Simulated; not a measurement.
Results at the PBE0-D4/def2-TZVP geometry: HOMO energy (ωB97M-V/def2-TZVPP) -9.60 eV; HOMO energy (PBE/def2-TZVPP) -6.36 eV; HOMO–LUMO gap (ωB97M-V/def2-TZVPP) 9.80 eV.

Task: Which molecule gave them?
A. `[CH3][AlH][I]`
B. `C[O][Al]([CH3])[F]`
C. `C#[C][Al]([CH3])[C]#C`
D. `C#[C][Al]([F])[F]`

Result: A. The others give `C#[C][Al]([CH3])[C]#C`: -10.30, -6.83, 10.46; `C[O][Al]([CH3])[F]`: -10.67, -6.70, 11.98; `C#[C][Al]([F])[F]`: -11.10, -7.58, 11.59.

Wall-clock times of runs on species here: PBE0-D4/def2-TZVP vibrational analysis (4 runs), 68 s to 3 min each. They ran on 2 to 4 threads of Arm Neoverse V1 or Arm Neoverse V2 (where recorded). Some shared hosts; development build.
